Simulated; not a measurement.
Cu(C2H4)F (C₂H₄CuF), relaxed as a singlet with RKS B3LYP-D4/def2-SVP, starting from the GFN2-xTB geometry. Force threshold 0.02 eV/Å.

Start:

| atom | x (Å) | y (Å) | z (Å) |
| --- | --- | --- | --- |
| Cu1 | 0.6036 | -1.1073 | -0.2006 |
| C2 | -0.7107 | 0.0685 | 0.6175 |
| C3 | 0.0393 | 0.7957 | -0.2816 |
| H4 | -1.7126 | -0.2499 | 0.3518 |
| H5 | -0.5186 | 0.1618 | 1.6806 |
| H6 | 0.8580 | 1.4160 | 0.0496 |
| H7 | -0.3313 | 1.0075 | -1.2723 |
| F8 | 1.7723 | -2.0923 | -0.9450 |

```csv
step,energy (eV),largest force component (eV/Å),SCF passes
1,-49488.4652,1.565,28
2,-49488.5733,0.809,34
3,-49488.6376,0.317,35
4 (rejected),-49488.5420,2.180,34
5,-49488.6545,0.100,34
6,-49488.6629,0.022,34
7 (rejected),-49488.6627,0.032,34
8,-49488.6631,0.011,27
```

Force components are those of the run's own axes.

End:

```xyz
8

Cu    0.720   -1.004   -0.336
C    -0.716    0.106    0.611
C    -0.015    0.902   -0.265
H    -1.674   -0.344    0.327
H    -0.462    0.074    1.676
H     0.819    1.525    0.075
H    -0.393    1.108   -1.273
F     1.721   -2.366   -0.814
```

By distances, no bond broke or formed. The bond that changes most is Cu1–C2, from 1.94 to 2.05 Å (atoms count from 1).

No frequencies were taken in this run, so the end may be a saddle point.

It took 26 s on 2 threads of Arm Neoverse V1 on a shared host.
